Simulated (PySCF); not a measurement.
**Circular dichroism: `C[C@@H](N)[C@@H]1C=C1F`, C$_{5}$H$_{8}$FN**

Cartesian coordinates in Å; atom numbers follow the order of the lines, from 1:
```xyz
15

C    -0.897   -0.991    0.689
C    -0.754    0.069   -0.398
N    -1.468    1.269    0.017
C     0.717    0.348   -0.717
C     1.793   -0.728   -0.582
C     1.774    0.205    0.315
F     2.290    0.740    1.406
H    -1.949   -1.146    0.905
H    -0.454   -1.929    0.365
H    -0.400   -0.667    1.601
H    -1.245   -0.285   -1.313
H    -1.060    1.638    0.870
H    -1.400    1.989   -0.695
H     0.843    1.109   -1.490
H     2.206   -1.614   -0.995
```

Theory: PySCF 2.14.0, TDDFT BHandHLYP/aug-cc-pVDZ circular dichroism and optical rotation, one conformer, gas phase. Geometry: GFN2-xTB.

The molecule is flexible and this is one conformer; a measurement averages over conformers.

Question: What are the CIP labels of the stereocentres?

Answer: C2 R, C4 S.

Question: List the lowest 12 singlet excitations with oscillator and rotatory strengths.

Answer: Rotatory strengths R in 10⁻⁴⁰ esu² cm², velocity form and length form (origin at the centre of mass); f in length form.
```tsv
state	E (eV)	λ (nm)	f	R (velocity)	R (length)	main
1	5.92	209	0.013	+6.1	+6.3	HOMO→LUMO 0.73, HOMO→LUMO+1 0.14
2	6.34	196	0.047	+48.4	+48.8	HOMO→LUMO+1 0.24, HOMO→LUMO+4 0.24
3	6.42	193	0.022	-16.0	-16.4	HOMO→LUMO+1 0.29, HOMO→LUMO+2 0.22
4	6.61	188	0.019	+1.6	+1.9	HOMO→LUMO+3 0.44, HOMO→LUMO+2 0.20
5	6.83	182	0.014	+1.3	+1.1	HOMO→LUMO+5 0.24, HOMO→LUMO+3 0.22
6	7.04	176	0.004	+4.3	+4.1	HOMO→LUMO+4 0.28, HOMO→LUMO+3 0.16
7	7.34	169	0.009	-8.7	-9.1	HOMO→LUMO+7 0.35, HOMO−1→LUMO+2 0.17
8	7.42	167	0.008	+16.6	+16.1	HOMO→LUMO+7 0.18, HOMO−2→LUMO+4 0.14
9	7.47	166	0.003	-3.4	-3.5	HOMO−1→LUMO 0.44, HOMO→LUMO+7 0.10
10	7.51	165	0.027	-19.2	-19.3	HOMO→LUMO+6 0.57, HOMO→LUMO+5 0.10
11	7.59	163	0.005	-3.0	-3.4	HOMO−1→LUMO+4 0.19, HOMO−1→LUMO+2 0.14
12	7.68	162	0.007	+2.5	+2.7	HOMO→LUMO+8 0.60
```

Among the states computed, the strongest CD band (largest |R|) is state 2. The largest dissymmetry factor in size, g = 4R/(D+G), with D and G the electric and magnetic dipole strengths, is +0.022 for state 8 (velocity form, f = 0.009), among bands with |R| over 0.5. The mirror image has the same energies and oscillator strengths and all R with the opposite sign.

The PySCF run behind this (15 atoms in its input) took 73 s (wall time) on one thread of Arm Neoverse V1, with a peak memory of 0.91 GiB. The host was shared with other jobs, which can slow a run.
